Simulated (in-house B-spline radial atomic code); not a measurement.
## Ionising Cf⁹³⁺ with different functionals

Computed with a radial B-spline atomic code at the basis-set limit: scalar-relativistic (spin-free X2C) Hamiltonian, Fermi nucleus of rms radius 5.84348 fm, spin-polarised at highest spin, spherical fractional occupations for the functionals. The ionisation energy is the difference of two self-consistent energies, [He] 2s2 2p1 → [He] 2s2, without Breit or QED terms; ε is the level of the shell that loses the electron (its least bound occupied spin orbital). There is no spin-orbit coupling in this Hamiltonian.

Hybrids are left out here: with spherical fractional occupations of an open shell their exact exchange keeps a self-interaction that integer-occupation calculations don't have.

```tsv
method	rung	ΔSCF (eV)	-ε(2p) (eV)
LDA VWN5	LDA	33069.0	32834.3
LDA PW92	LDA	33068.9	32834.3
OLYP	GGA	33078.8	32848.9
TPSS	meta-GGA	33080.4	32848.0
r2SCAN	meta-GGA	33071.3	32846.9
```

Q: How do they compare with the NIST value?

A: NIST lists 37100 eV ± 400 (tabulated theory, ground level to ground level). Errors run from -4031.1 to -4019.6 eV. The correlated functionals all miss on the same side by more than they spread, so the cause is common to them (spin-orbit coupling, Breit-QED terms, multiplet and fine-structure energies, or a listed next ion that isn't the cheapest removal here) and closeness doesn't rank the functionals.

Cost: 5 timed runs behind this took 0.04 to 0.11 s of wall time each (median 0.05 s), on one thread (processor not recorded).
